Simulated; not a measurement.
Bk XXXVIII, 60 electrons, occupied as [Kr] 4d10 4f14. Calculated with a radial shooting solver on a logarithmic mesh with Libxc functionals: Dirac Kohn-Sham, LB94 model potential, spin-unpolarised, spherical densities, finite nucleus; Fermi nuclear charge, rms radius 5.82 fm (estimated from 0.836 A^(1/3) + 0.57 fm).

Normalised radial functions P(r) = r R(r) (large component), r in bohr:

r	4p1/2	4p3/2	5s1/2
0.00165	0.1136	0.0189	0.2686
0.002131	0.1441	0.0299	0.3019
0.002753	0.1838	0.0467	0.3320
0.003556	0.2356	0.0724	0.3544
0.004593	0.3028	0.1109	0.3621
0.005981	0.3913	0.1693	0.3455
0.007726	0.4976	0.2499	0.2946
0.009981	0.6218	0.3587	0.1992
0.01289	0.7539	0.4962	0.0539
0.01665	0.8699	0.6526	-0.1346
0.02151	0.9262	0.7995	-0.3377
0.02779	0.8593	0.8819	-0.4967
0.03618	0.5865	0.8126	-0.5241
0.04674	0.0878	0.5091	-0.3361
0.06038	-0.5711	-0.0499	0.0684
0.07799	-1.1509	-0.7326	0.5368
0.1007	-1.2776	-1.2057	0.7539
0.1301	-0.6606	-1.0565	0.4250
0.1695	0.6146	-0.0905	-0.4011
0.2189	1.7890	1.1958	-1.0260
0.2828	2.1694	2.0089	-0.7413
0.3653	1.6587	1.8833	0.4265
0.4718	0.8283	1.1314	1.5093
0.6095	0.2559	0.4245	1.5890
0.7936	0.0410	0.0854	0.8527
1.025	0.0032	0.0088	0.2413
1.324	0.0001	0.0004	0.0319
1.711	0.0000	0.0000	0.0016

4p1/2: eigenvalue -2701.4 eV, 2 radial nodes at r = 0.0485, 0.151 bohr, <r> = 0.287 bohr, 90 % of the charge inside 0.416 bohr. 4p3/2: eigenvalue -2378.3 eV, 2 radial nodes at r = 0.0592, 0.173 bohr, <r> = 0.323 bohr, 90 % of the charge inside 0.465 bohr. 5s1/2 (empty): eigenvalue -1462.4 eV, 4 radial nodes at r = 0.0139, 0.0582, 0.150, 0.336 bohr, <r> = 0.545 bohr, 90 % of the charge inside 0.758 bohr.

Time and hardware: the calculation behind this took 0.17 s (wall time) on one thread (processor not recorded).
